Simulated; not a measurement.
Mulliken charges of CH6BFSi (`CB(F)[SiH3]`) from r2SCAN/def2-TZVPP (PBE0-D4/def2-TZVP geometry).

```
atom   x (Å)   y (Å)   z (Å)  charge (e)
  C1  -0.195   1.063  -1.174      -0.237
  B2   0.436  -0.202  -0.522       0.344
  F3   1.335  -0.902  -1.212      -0.244
 Si4  -0.010  -0.900   1.349       0.127
  H5  -0.019   1.938  -0.538       0.076
  H6   0.179   1.271  -2.179       0.074
  H7  -1.285   0.956  -1.213       0.076
  H8  -0.585  -2.272   1.262      -0.069
  H9  -0.994  -0.027   2.045      -0.079
 H10   1.222  -0.975   2.184      -0.069
```

Question: By hand: the dipole of these point charges (1 e Å = 4.8032 D).

Answer: Σ q r = (-0.182, 0.325, -0.128) e Å, of length 0.394 e Å = 1.89 D.

Question: How does the dipole of the full density compare? (Estimate.)

Answer: Computed: (-0.140, 0.231, -0.071) e Å, 1.34 D; the point charges give 1.41 times that, at 5° from its direction.

Point charges leave out the atoms' own dipoles, such as those of lone pairs, and Mulliken's split depends on the basis, so the two needn't agree.

Wall-clock times of runs on this molecule (10 atoms): PBE0-D4/def2-TZVPP single point, 3.4 s; PBE0-D4/def2-TZVP relaxation, 29 s; PBE0-D4/def2-TZVP vibrational analysis, 2.4 min. They ran on 2 threads (processor not recorded). The program was a development build.
